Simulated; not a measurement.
The numbers below are computed, except where a source is named.
Problem. Ac+, configuration [Rn] 7s2 (the NIST ground configuration). Code: a radial shooting solver on a logarithmic mesh with Libxc functionals. Model: Dirac Kohn-Sham, relativistic LDA (MacDonald-Vosko exchange, VWN5 correlation), spin-unpolarised, spherical densities, finite nucleus; Fermi nuclear charge, rms radius 5.6697 fm. Some entries of the table are withheld. Estimate them.

| orbital | occ. | eigenvalue (hartree) | <1/r> (bohr^-1) | <r> (bohr) |
|---|---|---|---|---|
| 1s1/2 | 2 | -3893.408 | 114.9 | 0.01441 |
| 2s1/2 | 2 | -719.0246 | 28.87 | 0.05973 |
| 2p1/2 | 2 | -693.4969 | 28.83 | 0.04856 |
| 2p3/2 | 4 | -575.8966 | 21.86 | 0.05832 |
| 3s1/2 | 2 | -179.5995 | 10.55 | 0.1553 |
| 3p1/2 | 2 | -167.8318 | 10.47 | 0.1460 |
| 3p3/2 | 4 | -140.9461 | 8.625 | 0.1637 |
| 3d3/2 | 4 | -121.8160 | 8.536 | 0.1413 |
| 3d5/2 | 6 | -116.2316 | 8.150 | 0.1466 |
| 4s1/2 | 2 | -44.78805 | 4.520 | 0.3388 |
| 4p1/2 | 2 | -39.50777 | 4.414 | 0.3376 |
| 4p3/2 | 4 | -32.60635 | 3.775 | 0.3734 |
| 4d3/2 | 4 | -24.04434 | 3.596 | 0.3716 |
| 4d5/2 | 6 | -22.75688 | 3.459 | 0.3825 |
| 4f5/2 | 6 | -11.48130 | 3.180 | 0.3762 |
| 4f7/2 | 8 | -11.15552 | 3.128 | 0.3817 |
| 5s1/2 | 2 | -9.82506 | 1.979 | 0.7165 |
| 5p1/2 | 2 | -7.82513 | 1.868 | (1) |
| 5p3/2 | 4 | -6.26470 | 1.633 | (2) |
| 5d3/2 | 4 | -3.33383 | 1.403 | 0.9454 |
| 5d5/2 | 6 | -3.10680 | 1.353 | 0.9751 |
| 6s1/2 | 2 | (3) | 0.8269 | 1.601 |
| 6p1/2 | 2 | -1.18407 | 0.7284 | 1.799 |
| 6p3/2 | 4 | -0.93269 | 0.6350 | 2.029 |
| 7s1/2 | 2 | -0.34667 | 0.3216 | 3.921 |
| 6d3/2 | 0 | -0.32013 | 0.4192 | 3.035 |
| 6d5/2 | 0 | -0.30186 | 0.4018 | 3.157 |
| 7p1/2 | 0 | -0.23265 | 0.2667 | (4) |
| 7p3/2 | 0 | -0.19948 | 0.2405 | (5) |

Solution. 
(1) 5p1/2 <r> (bohr): 0.7491
(2) 5p3/2 <r> (bohr): 0.8293
(3) 6s1/2 eigenvalue (hartree): -1.74411
(4) 7p1/2 <r> (bohr): 4.696
(5) 7p3/2 <r> (bohr): 5.193

Time and hardware: the run behind this needed 0.18 s of wall time on one thread (processor not recorded).
